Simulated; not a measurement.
All-electron atom: the bohrium ion Bh2+ in [Hg] 5f14 6p5 6d4 7s1 6f1 (not the ground configuration).

Calculated with a radial shooting solver on a logarithmic mesh with Libxc functionals: scalar-relativistic Kohn-Sham, PW91, spin-unpolarised, spherical densities, point nucleus.

Energy parts (eV):
| part | energy |
|---|---|
| total | -1131143.66 |
| kinetic | 1460038.97 |
| electron-nucleus | -2979575.70 |
| Hartree | 405485.63 |
| exchange-correlation | -17092.56 |

Orbitals (lengths in bohr, moments of r in powers of bohr):
[
 {"orbital": "1s", "occ.": "2", "eigenvalue (eV)": "-170834.6", "<r>": "0.01062"},
 {"orbital": "2s", "occ.": "2", "eigenvalue (eV)": "-34036.33", "<r>": "0.04463"},
 {"orbital": "2p", "occ.": "6", "eigenvalue (eV)": "-26236.80", "<r>": "0.04412"},
 {"orbital": "3s", "occ.": "2", "eigenvalue (eV)": "-9014.720", "<r>": "0.1161"},
 {"orbital": "3p", "occ.": "6", "eigenvalue (eV)": "-6922.474", "<r>": "0.1247"},
 {"orbital": "3d", "occ.": "10", "eigenvalue (eV)": "-5555.790", "<r>": "0.1146"},
 {"orbital": "4s", "occ.": "2", "eigenvalue (eV)": "-2521.820", "<r>": "0.2482"},
 {"orbital": "4p", "occ.": "6", "eigenvalue (eV)": "-1845.010", "<r>": "0.2758"},
 {"orbital": "4d", "occ.": "10", "eigenvalue (eV)": "-1324.307", "<r>": "0.2847"},
 {"orbital": "4f", "occ.": "14", "eigenvalue (eV)": "-822.3420", "<r>": "0.2720"},
 {"orbital": "5s", "occ.": "2", "eigenvalue (eV)": "-639.8326", "<r>": "0.4951"},
 {"orbital": "5p", "occ.": "6", "eigenvalue (eV)": "-418.4727", "<r>": "0.5696"},
 {"orbital": "5d", "occ.": "10", "eigenvalue (eV)": "-233.5663", "<r>": "0.6488"},
 {"orbital": "6s", "occ.": "2", "eigenvalue (eV)": "-125.7801", "<r>": "1.043"},
 {"orbital": "6p", "occ.": "5", "eigenvalue (eV)": "-70.1273", "<r>": "1.306"},
 {"orbital": "5f", "occ.": "14", "eigenvalue (eV)": "-63.9384", "<r>": "0.8239"},
 {"orbital": "6d", "occ.": "4", "eigenvalue (eV)": "-27.5232", "<r>": "1.854"},
 {"orbital": "7s", "occ.": "1", "eigenvalue (eV)": "-27.2070", "<r>": "2.441"},
 {"orbital": "7p", "occ.": "0", "eigenvalue (eV)": "-16.4919", "<r>": "3.261"},
 {"orbital": "7d", "occ.": "0", "eigenvalue (eV)": "-8.5258", "<r>": "5.065"},
 {"orbital": "6f", "occ.": "1", "eigenvalue (eV)": "-6.5271", "<r>": "4.911"},
 {"orbital": "7f", "occ.": "0", "eigenvalue (eV)": "-3.6221", "<r>": "9.325"}
]

The highest occupied level is 6f at -6.527 eV. The configuration is held as typed, so some empty levels lie below it. Summed over all electrons, <r^2> = 83.84 bohr^2, which gives a Langevin (diamagnetic) susceptibility term of -66.4 x 10^-6 cm^3/mol.

Time and hardware: the calculation behind this took 0.34 s of wall time on one thread (processor not recorded).
